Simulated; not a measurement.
C2H8N2Si can be A, `C=N[SiH2]NC`, or B, `C=NCN[SiH3]`.

Isolated molecules relaxed with PBE0-D4/def2-TZVP; ΔE leaves out vibrations. CCSD(T)/CBS adds triple-zeta CCSD(T) − MP2 to the extrapolated MP2 energy (def2 sets, frozen cores). DFT in def2-TZVPP. One conformer a species, not always the lowest.

(1) Which is lower in electronic energy at CCSD(T)/CBS, and by how much? (Estimate.)

(2) Give E(B) − E(A) in kcal/mol with MP2/def2-TZVPP, HF/def2-TZVPP, PBE0-D4, CCSD/def2-TZVPP, ωB97M-V, B2PLYP, PBE-D4. (Estimate.)

Largest T1 diagnostic: 0.012.

## Answers

(1) The calculation gave: A, by 20.2 kcal/mol.

(2) The program gave: MP2/def2-TZVPP 20.3, HF/def2-TZVPP 21.4, PBE0-D4 19.1, CCSD/def2-TZVPP 19.7, ωB97M-V 20.3, B2PLYP 20.4, PBE-D4 18.4. None reverses the order clearly.

From PBE to PBE0 (25 % exact exchange), in def2-TZVPP and without D4, E(B) − E(A) moves by +0.7 kcal/mol. In def2-TZVPP, CCSD(T) changes the Hartree–Fock value by −2.0 kcal/mol (the triples alone add −0.4 kcal/mol) and MP2 changes it by −1.0 kcal/mol.

Wall-clock times of runs on species here (13 atoms): PBE-D4/def2-TZVPP single point (2 runs), 2.4 to 2.8 s each; CCSD(T)/def2-TZVPP single point (2 runs), 3.1 to 3.9 min each. They ran on 4 threads of Arm Neoverse V1 or Arm Neoverse V2. The hosts were shared, so the times are rough. The program was a development build.
